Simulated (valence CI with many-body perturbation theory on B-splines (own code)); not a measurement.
# Energy levels of Cm81+

Calculated by relativistic CI+MBPT: five valence electrons over a frozen Dirac-Fock core [Ne], a basis of 9 s, 9 p, 8 d, 6 f, 3 g, 1 h functions for each j, with the one-electron correlation potential Σ1 (screened to all orders), the two-electron term Σ2, the three-electron term Σ3, Breit, model QED; selected single and double excitations, second order for the rest (own B-spline code, finite nucleus).

No measured spectrum was set against this ion. As an estimate, large intervals hold to a few tenths of a per cent, small ones and those within an open d or f shell to about a per cent. Among the levels kept, up to 620 cm⁻¹ of a level comes from second order outside the variational space, and about a tenth of that is noise between levels of different J, which matters for small intervals.

Levels 1 to 45 of 53, with energies above the lowest level, (3s^2 3p1/2^2 3p3/2) J=3/2. "Leading %" is the weight of the configuration and term that name the level; weights of strongly mixed levels are sums over their largest components and can fall short. In the jj column 3d3/2^4 stands for four electrons in 3d with j = 3/2.

| No. | Configuration | Term | J | E (Ry) | Leading % | Leading jj | g |
| --- | --- | --- | --- | --- | --- | --- | --- |
| 1 | 3s2.3p3 | 2P° | 3/2 | 0.00 | 49 | 3s^2 3p1/2^2 3p3/2 (100 %) | 1.317 |
| 2 | 3s2.3p2.3d | 2D | 3/2 | 23.69 | 43 | 3s^2 3p1/2^2 3d3/2 (100 %) | 0.771 |
| 3 | 3s2.3p2.3d | 2D | 5/2 | 44.98 | 36 | 3s^2 3p1/2^2 3d5/2 (100 %) | 1.180 |
| 4 | 3s2.3p3 | 4S° | 3/2 | 93.32 | 55 | 3s^2 3p1/2 3p3/2^2 (100 %) | 1.445 |
| 5 | 3s2.3p3 | 2D° | 5/2 | 94.42 | 100 | 3s^2 3p1/2 3p3/2^2 (100 %) | 1.174 |
| 6 | 3s2.3p3 | 2P° | 1/2 | 96.04 | 99 | 3s^2 3p1/2 3p3/2^2 (99 %) | 0.630 |
| 7 | 3s.3p4 | 4P | 5/2 | 113.24 | 64 | 3s 3p1/2^2 3p3/2^2 (93 %) | 1.429 |
| 8 | 3s.3p4 | 2P | 3/2 | 115.56 | 24 | 3s^2 3p1/2 3p3/2 3d3/2 (54 %) | 1.101 |
| 9 | 3s.3p4 | 2S | 1/2 | 116.28 | 46 | 3s 3p1/2^2 3p3/2^2 (70 %) | 1.709 |
| 10 | 3s2.3p2.3d | 4F | 5/2 | 116.59 | 47 | 3s^2 3p1/2 3p3/2 3d3/2 (98 %) | 0.955 |
| 11 | 3s2.3p2.3d | 4D | 1/2 | 117.06 | 70 | 3s^2 3p1/2 3p3/2 3d3/2 (90 %) | 0.452 |
| 12 | 3s2.3p2.3d | 4D | 3/2 | 117.24 | 25 | 3s^2 3p1/2 3p3/2 3d3/2 (80 %) | 0.923 |
| 13 | 3s2.3p2.3d | 2G | 7/2 | 117.77 | 57 | 3s^2 3p1/2 3p3/2 3d3/2 (100 %) | 0.994 |
| 14 | 3s2.3p2.3d | 2D | 5/2 | 121.11 | 37 | 3s^2 3p1/2 3p3/2 3d3/2 (95 %) | 1.129 |
| 15 | 3s2.3p2.3d | 2P | 1/2 | 122.55 | 33 | 3s^2 3p1/2 3p3/2 3d3/2 (80 %) | 1.659 |
| 16 | 3s2.3p2.3d | 2D | 3/2 | 122.96 | 23 | 3s^2 3p1/2 3p3/2 3d3/2 (65 %) | 1.190 |
| 17 | 3s2.3p2.3d | 4D | 7/2 | 136.46 | 48 | 3s^2 3p1/2 3p3/2 3d5/2 (100 %) | 1.292 |
| 18 | 3s.3p3.3d | 4D° | 5/2 | 136.59 | 28 | 3s 3p1/2^2 3p3/2 3d3/2 (97 %) | 1.224 |
| 19 | 3s.3p3.3d | 4D° | 3/2 | 136.77 | 29 | 3s 3p1/2^2 3p3/2 3d3/2 (97 %) | 1.197 |
| 20 | 3s.3p3.3d | 4P° | 1/2 | 137.09 | 47 | 3s 3p1/2^2 3p3/2 3d3/2 (99 %) | 2.245 |
| 21 | 3s2.3p2.3d | 2G | 9/2 | 137.69 | 65 | 3s^2 3p1/2 3p3/2 3d5/2 (100 %) | 1.164 |
| 22 | 3s.3p3.3d | 2F° | 7/2 | 137.77 | 27 | 3s 3p1/2^2 3p3/2 3d3/2 (98 %) | 1.197 |
| 23 | 3s2.3p2.3d | 2P | 3/2 | 137.89 | 47 | 3s^2 3p1/2 3p3/2 3d5/2 (99 %) | 1.305 |
| 24 | 3s2.3p2.3d | 2F | 5/2 | 138.24 | 40 | 3s^2 3p1/2 3p3/2 3d5/2 (99 %) | 1.092 |
| 25 | 3s.3p3.3d | 2D° | 3/2 | 139.36 | 20 | 3s 3p1/2^2 3p3/2 3d3/2 (80 %) | 1.009 |
| 26 | 3s2.3p.3d2 | 4G° | 5/2 | 139.81 | 27 | 3s^2 3p1/2 3d3/2^2 (54 %) | 0.811 |
| 27 | 3s2.3p2.3d | 4P | 5/2 | 139.86 | 40 | 3s^2 3p1/2 3p3/2 3d5/2 (98 %) | 1.284 |
| 28 | 3s2.3p2.3d | 2F | 7/2 | 140.24 | 68 | 3s^2 3p1/2 3p3/2 3d5/2 (99 %) | 1.125 |
| 29 | 3s.3p3.3d | 4D° | 1/2 | 140.76 | 38 | 3s 3p1/2^2 3p3/2 3d3/2 (81 %) | 0.539 |
| 30 | 3s2.3p2.3d | 2D | 3/2 | 141.16 | 59 | 3s^2 3p1/2 3p3/2 3d5/2 (99 %) | 0.928 |
| 31 | 3s2.3p2.3d | 2P | 1/2 | 141.44 | 54 | 3s^2 3p1/2 3p3/2 3d5/2 (98 %) | 1.216 |
| 32 | 3s2.3p.3d2 | 4G° | 5/2 | 142.48 | 23 | 3s 3p1/2^2 3p3/2 3d3/2 (55 %) | 0.847 |
| 33 | 3s2.3p.3d2 | 2P° | 1/2 | 146.63 | 40 | 3s^2 3p1/2 3d3/2^2 (80 %) | 0.627 |
| 34 | 3s2.3p.3d2 | 2D° | 3/2 | 147.19 | 34 | 3s^2 3p1/2 3d3/2^2 (79 %) | 0.803 |
| 35 | 3s.3p3.3d | 4F° | 9/2 | 156.32 | 51 | 3s 3p1/2^2 3p3/2 3d5/2 (99 %) | 1.317 |
| 36 | 3s.3p3.3d | 4D° | 5/2 | 158.18 | 28 | 3s 3p1/2^2 3p3/2 3d5/2 (97 %) | 1.347 |
| 37 | 3s.3p3.3d | 4D° | 7/2 | 158.86 | 33 | 3s 3p1/2^2 3p3/2 3d5/2 (95 %) | 1.261 |
| 38 | 3s.3p3.3d | 2D° | 3/2 | 159.31 | 35 | 3s 3p1/2^2 3p3/2 3d5/2 (94 %) | 1.105 |
| 39 | 3s.3p3.3d | 2F° | 7/2 | 160.27 | 25 | 3s 3p1/2^2 3p3/2 3d5/2 (80 %) | 1.161 |
| 40 | 3s.3p2.3d2 | 4F | 3/2 | 161.08 | 44 | 3s 3p1/2^2 3d3/2^2 (99 %) | 0.494 |
| 41 | 3s2.3p.3d2 | 4F° | 5/2 | 161.45 | 20 | 3s^2 3p1/2 3d3/2 3d5/2 (51 %) | 1.097 |
| 42 | 3s.3p3.3d | 2P° | 1/2 | 161.60 | 44 | 3s 3p1/2^2 3p3/2 3d5/2 (93 %) | 0.781 |
| 43 | 3s2.3p.3d2 | 4G° | 7/2 | 161.77 | 48 | 3s^2 3p1/2 3d3/2 3d5/2 (94 %) | 1.013 |
| 44 | 3s.3p3.3d | 2P° | 3/2 | 161.94 | 26 | 3s 3p1/2^2 3p3/2 3d5/2 (78 %) | 1.341 |
| 45 | 3s.3p2.3d2 | 4F | 5/2 | 162.16 | 22 | 3s 3p1/2^2 3d3/2^2 (99 %) | 1.028 |

The ionisation energy to 3s2.3p2 3P_0 of the next ion comes out as 11272 eV (NIST: 11270 ± 160 eV (theoretical)). All 53 levels together are meant to be complete up to 168.85 Ry.

The run behind this needed 5 min of wall time on one thread of Intel Xeon Platinum 8259CL (Skylake/Cascade Lake). The host was shared, so the time is rough.
